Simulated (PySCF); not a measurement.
Ground-state electric properties of a mixed set of molecules.

All values: CAM-B3LYP/def2-SVPD (PySCF) at GFN2-xTB geometries, gas phase, one conformer each. Core orbitals are frozen in the response; Δα² is half the sum of the squared differences of the principal polarisabilities.

**Question.** Rank by HOMO–LUMO gap, highest first.
A. `CC1C=CPC=C1`
B. `C=PC1=CCCC1`
C. `[N+](CC#C)#[C-]`
D. `O=C(Cl)/C=C(/F)Cl`
E. `C(#CPC1CC1)C`

**Answer.** C (10.88 eV), E (9.14 eV), A (8.73 eV), D (8.41 eV), B (7.41 eV).

**Question.** Rank by dipole moment, highest first.
A. `[CH3:1][P:2]1[CH:3]=[CH:4][CH2:5][CH:6]=[CH:7]1` with C1–P2–C3–C4 -135°, C3–C4–C5–C6 37°, C4–C5–C6–C7 -37°, C1–P2–C7–C6 135°
B. `[O:1]=[C:2]([Cl:3])/[CH:4]=[C:5](/[F:6])[Cl:7]` with O1–C2–C4–C5 0°
C. `[CH3:1][C:2]#[C:3][PH:4][CH:5]1[CH2:6][CH2:7]1` with C3–P4–C5–C6 97°
D. `[CH3:1][S:2][C@@H:3]1[CH2:4][CH2:5][C@H:6]1[SH:7]` with C1–S2–C3–C4 -177°, C5–C6–S7–H -72°, S2–C3–C4–C5 -132°, C3–C4–C5–C6 13°, C4–C5–C6–S7 -130°, S2–C3–C6–C5 131°
E. `[C-]#[N+]CC#C` (1-isocyanoprop-2-yne)
F. `[CH2:1]=[P:2][C:3]1=[CH:4][CH2:5][CH2:6][CH2:7]1` with C1–P2–C3–C4 -173°, C3–C4–C5–C6 12°, C4–C5–C6–C7 -18°, C5–C6–C7–C3 18°, P2–C3–C7–C6 169°

**Answer.** E (3.59 D), B (2.04 D), F (1.78 D), C (1.51 D), A (1.17 D), D (0.98 D).

**Question.** Rank by polarisability anisotropy Δα, lowest first.
A. `[CH2:1]=[P:2][C:3]1=[CH:4][CH2:5][CH2:6][CH2:7]1` with C1–P2–C3–C4 -173°, C3–C4–C5–C6 12°, C4–C5–C6–C7 -18°, C5–C6–C7–C3 18°, P2–C3–C7–C6 169°
B. `[CH3:1][C:2]#[C:3][PH:4][CH:5]1[CH2:6][CH2:7]1` with C3–P4–C5–C6 97°
C. `[CH3:1][CH:2]1[CH:3]=[CH:4][PH:5][CH:6]=[CH:7]1` with C1–C2–C3–C4 82°, C3–C4–P5–C6 34°, C4–P5–C6–C7 -34°, C1–C2–C7–C6 -82°
D. `[CH3:1][P:2]1[CH:3]=[CH:4][CH2:5][CH:6]=[CH:7]1` with C1–P2–C3–C4 -135°, C3–C4–C5–C6 37°, C4–C5–C6–C7 -37°, C1–P2–C7–C6 135°
E. `[CH3:1][S:2][C@@H:3]1[CH2:4][CH2:5][C@H:6]1[SH:7]` with C1–S2–C3–C4 -177°, C5–C6–S7–H -72°, S2–C3–C4–C5 -132°, C3–C4–C5–C6 13°, C4–C5–C6–S7 -130°, S2–C3–C6–C5 131°
F. `[C-]#[N+]CC#C` (1-isocyanoprop-2-yne)

**Answer.** F (3.68 Å³), E (4.05 Å³), C (5.19 Å³), D (6.59 Å³), B (7.91 Å³), A (8.54 Å³).

All values together:

| SMILES | formula | μ (D) | HOMO (eV) | LUMO (eV) | α (Å³) | Δα (Å³) | electrons | α per electron (Å³) |
| --- | --- | --- | --- | --- | --- | --- | --- | --- |
| CC#CPC1CC1 | C6H9P | 1.51 | -7.93 | 1.21 | 14.18 | 7.91 | 60 | 0.236 |
| CC1C=CPC=C1 | C6H9P | 1.13 | -7.67 | 1.06 | 13.47 | 5.19 | 60 | 0.225 |
| [C-]#[N+]CC#C | C4H3N | 3.59 | -9.92 | 0.96 | 7.19 | 3.68 | 34 | 0.211 |
| C=PC1=CCCC1 | C6H9P | 1.78 | -7.89 | -0.48 | 14.29 | 8.54 | 60 | 0.238 |
| CS[C@@H]1CC[C@H]1S | C5H10S2 | 0.98 | -7.67 | 1.00 | 14.68 | 4.05 | 72 | 0.204 |
| O=C(Cl)/C=C(/F)Cl | C3HCl2FO | 2.04 | -9.93 | -1.51 | 10.47 | 7.47 | 70 | 0.150 |
| CP1C=CCC=C1 | C6H9P | 1.17 | -7.43 | 0.99 | 13.79 | 6.59 | 60 | 0.230 |

Conformers: `[CH3:1][C:2]#[C:3][PH:4][CH:5]1[CH2:6][CH2:7]1` with C3–P4–C5–C6 97°; `[CH3:1][CH:2]1[CH:3]=[CH:4][PH:5][CH:6]=[CH:7]1` with C1–C2–C3–C4 82°, C3–C4–P5–C6 34°, C4–P5–C6–C7 -34°, C1–C2–C7–C6 -82°; `[CH2:1]=[P:2][C:3]1=[CH:4][CH2:5][CH2:6][CH2:7]1` with C1–P2–C3–C4 -173°, C3–C4–C5–C6 12°, C4–C5–C6–C7 -18°, C5–C6–C7–C3 18°, P2–C3–C7–C6 169°; `[CH3:1][S:2][C@@H:3]1[CH2:4][CH2:5][C@H:6]1[SH:7]` with C1–S2–C3–C4 -177°, C5–C6–S7–H -72°, S2–C3–C4–C5 -132°, C3–C4–C5–C6 13°, C4–C5–C6–S7 -130°, S2–C3–C6–C5 131°; `[O:1]=[C:2]([Cl:3])/[CH:4]=[C:5](/[F:6])[Cl:7]` with O1–C2–C4–C5 0°; `[CH3:1][P:2]1[CH:3]=[CH:4][CH2:5][CH:6]=[CH:7]1` with C1–P2–C3–C4 -135°, C3–C4–C5–C6 37°, C4–C5–C6–C7 -37°, C1–P2–C7–C6 135°.

**Question.** How closely does the mean polarisability follow the number of electrons in this set?

**Answer.** The correlation coefficient is 0.70; α per electron runs from 0.150 to 0.238 Å³.

Time and hardware: 7 timed runs behind this (TDDFT CAM-B3LYP/def2-SVPD; inputs of 8 to 17 atoms) took 7.7 s to 2.6 min of wall time each (median 51 s), on one thread of Arm Neoverse V1 (where recorded). Some hosts were shared, so the times are rough.
